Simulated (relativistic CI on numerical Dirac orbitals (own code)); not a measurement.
## What each ingredient does to the levels of Th30+

Base calculation: Dirac-Coulomb-Breit CI, orbitals from a KLI potential per configuration, model QED, unscaled Slater integrals.

Configurations in the expansion (outside the closed core [Kr]): 4d10 4f14, 4d10 4f13 5s, 4d10 4f12 5s2, 4d10 4f13 5p, 4d10 4f12 5s 5p, 4d10 4f12 5p2, 4d10 4f13 5d, 4d10 4f12 5s 5d, 4d9 4f13 5s2, 4d10 4f12 5p 5d, 4d9 4f14 5s, 4d10 4f13 5f, 4d9 4f13 5s 5p, 4d10 4f13 6s, 4d10 4f12 5d2, 4d9 4f14 5p. Levels of other configurations are missing.

Variants: (1) QED terms removed; (2) Breit term removed. Shifts of the energy above 4d10 4f14 1S_0, in cm⁻¹, for the lowest level and the first level of each name with at least 55 % of one term (blank where a level changes its place among those of its configuration and J or its character, or is not in the variant):

```csv
Level,Base,Δ(1),Δ(2)
4d10 4f14 1S_0,0,0,0
4d10 4f13 5s 3F°_4,1061205,-6971,-6970
4d10 4f13 5s 3F°_2,1140523,-7255,-4407
4d10 4f13 5p 3D_3,1583076,-1326,-11802
4d10 4f13 5p 3G_3,1664312,-1604,-8792
4d10 4f13 5p 3G_5,2100397,-1564,-5932
4d10 4f13 5p 3F_4,2125047,-1564,-6148
4d10 4f13 5p 3D_1,2166758,-1855,-3635
4d10 4f12 5s2 3H_6,2185077,-14154,-13659
4d10 4f12 5s2 3F_4,2198568,-14142,-14848
4d10 4f12 5s2 3H_5,2260392,-14431,-11354
4d10 4f12 5s2 3F_3,2279019,-14430,-12382
4d10 4f12 5s2 3P_0,2308003,-14192,-16330
4d10 4f12 5s2 3P_2,2317597,-14434,-12557
4d10 4f12 5s2 1I_6,2329973,-14418,-10406
4d10 4f12 5s2 3P_1,2345004,-14426,-13742
4d10 4f12 5s2 3H_4,2347629,-14714,-8735
4d10 4f12 5s2 1S_0,2489160,-14657,-11901
4d10 4f12 5s 5p 5D°_1,2801444,-8709,-18524
```

At this charge energies of transitions that change n are usually good to better than 1 %, and those within a shell (Δn = 0) to a few per cent.

Ionisation energy from the two ground configurations alone: base 1153.13 eV. The NIST ASD value (theoretical) is 1090 eV. The gap of more than 2 % comes from missing correlation, or from a tabulated value that is itself an estimate.

LS names give the leading component of a level, which can be under half, so a name can repeat, a term be missing and a line seem to break the LS rules.

Time and hardware: 3 timed runs behind this took 1.5 to 2 s of wall time each, on one thread (processor not recorded).
